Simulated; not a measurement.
Values are calculated unless marked as measured or tabulated.
Bh0.75+, configuration [Rn] 5f14 7s2 6d(up 4.25, down 0) (fractional occupations, a model configuration).

Level of theory: scalar-relativistic Kohn-Sham, PBE, spin-polarised, spherical densities, finite nucleus; Fermi nuclear charge, rms radius 5.97 fm (estimated from 0.836 A^(1/3) + 0.57 fm) (a radial shooting solver on a logarithmic mesh with Libxc functionals).

Energy parts (eV):
| part | energy |
|---|---|
| total | -1128719.99 |
| kinetic | 1439555.76 |
| electron-nucleus | -2958805.32 |
| Hartree | 407538.42 |
| exchange-correlation | -17008.85 |

Orbitals (lengths in bohr, moments of r in powers of bohr; r(max) is where P^2 peaks; r(90%) holds 90 % of the orbital's charge):
| orbital | occ. | eigenvalue (eV) | r(90%) | r(max) | <r> | <1/r> |
|---|---|---|---|---|---|---|
| 1s up | 1 | -169870.8 | 0.0202 | 0.005940 | 0.01069 | 166.8 |
| 1s down | 1 | -169870.8 | 0.0202 | 0.005940 | 0.01069 | 166.8 |
| 2s up | 1 | -33823.57 | 0.0707 | 0.03748 | 0.04483 | 39.42 |
| 2s down | 1 | -33823.47 | 0.0707 | 0.03748 | 0.04483 | 39.42 |
| 2p up | 3 | -26217.56 | 0.0725 | 0.03389 | 0.04412 | 29.47 |
| 2p down | 3 | -26217.47 | 0.0725 | 0.03389 | 0.04412 | 29.47 |
| 3s up | 1 | -8946.656 | 0.172 | 0.1077 | 0.1165 | 14.21 |
| 3s down | 1 | -8946.626 | 0.172 | 0.1077 | 0.1165 | 14.21 |
| 3p up | 3 | -6901.948 | 0.187 | 0.1147 | 0.1247 | 11.50 |
| 3p down | 3 | -6901.917 | 0.187 | 0.1147 | 0.1247 | 11.50 |
| 3d up | 5 | -5535.132 | 0.177 | 0.09467 | 0.1146 | 10.43 |
| 3d down | 5 | -5535.067 | 0.177 | 0.09467 | 0.1146 | 10.43 |
| 4s up | 1 | -2487.197 | 0.356 | 0.2386 | 0.2489 | 6.228 |
| 4s down | 1 | -2487.119 | 0.356 | 0.2386 | 0.2489 | 6.228 |
| 4p up | 3 | -1824.056 | 0.397 | 0.2632 | 0.2757 | 5.191 |
| 4p down | 3 | -1823.987 | 0.397 | 0.2632 | 0.2757 | 5.191 |
| 4d up | 5 | -1303.246 | 0.419 | 0.2657 | 0.2847 | 4.662 |
| 4d down | 5 | -1303.162 | 0.419 | 0.2657 | 0.2847 | 4.662 |
| 4f up | 7 | -801.2153 | 0.415 | 0.2251 | 0.2720 | 4.313 |
| 4f down | 7 | -801.1357 | 0.415 | 0.2251 | 0.2720 | 4.313 |
| 5s up | 1 | -614.6716 | 0.698 | 0.4790 | 0.4966 | 2.926 |
| 5s down | 1 | -614.4766 | 0.699 | 0.4790 | 0.4966 | 2.926 |
| 5p up | 3 | -397.3676 | 0.807 | 0.5430 | 0.5696 | 2.433 |
| 5p down | 3 | -397.2033 | 0.807 | 0.5431 | 0.5697 | 2.433 |
| 5d up | 5 | -212.4684 | 0.938 | 0.6002 | 0.6491 | 2.063 |
| 5d down | 5 | -212.3105 | 0.937 | 0.6002 | 0.6489 | 2.063 |
| 5f up | 7 | -43.1999 | 1.28 | 0.6861 | 0.8327 | 1.572 |
| 5f down | 7 | -42.7473 | 1.27 | 0.6856 | 0.8265 | 1.580 |
| 6s up | 1 | -104.6954 | 1.49 | 0.9760 | 1.055 | 1.278 |
| 6s down | 1 | -103.7555 | 1.48 | 0.9735 | 1.049 | 1.287 |
| 6p up | 3 | -51.2926 | 1.92 | 1.191 | 1.333 | 0.9762 |
| 6p down | 3 | -49.4319 | 1.90 | 1.183 | 1.321 | 0.9876 |
| 6d up | 4.25 | -11.6366 | 3.15 | 1.646 | 2.062 | 0.6206 |
| 6d down | 0 | -9.1855 | 3.31 | 1.634 | 2.126 | 0.6101 |
| 7s up | 1 | -13.6770 | 3.90 | 2.359 | 2.695 | 0.4685 |
| 7s down | 1 | -11.6505 | 4.10 | 2.407 | 2.806 | 0.4486 |

The highest occupied level is 6d up at -11.637 eV. Summed over all electrons, <r^2> = 74.41 bohr^2, which gives a Langevin (diamagnetic) susceptibility term of -58.9 x 10^-6 cm^3/mol. Spin moment in Bohr magnetons: 4.25. The electron density at the nucleus is 2.567e+07 e/bohr^3 (large components only). The spin density at the nucleus is -7.7 e/bohr^3 (1s -0.1, 2s -6.7, 3s 2.5, 4s 4.1, 5s 1.2, 6s -122.7, 7s 114.1). The density falls to 0.001 e/bohr^3 at r = 4.44 bohr.

The calculation behind this needed 0.36 s on one thread (processor not recorded).
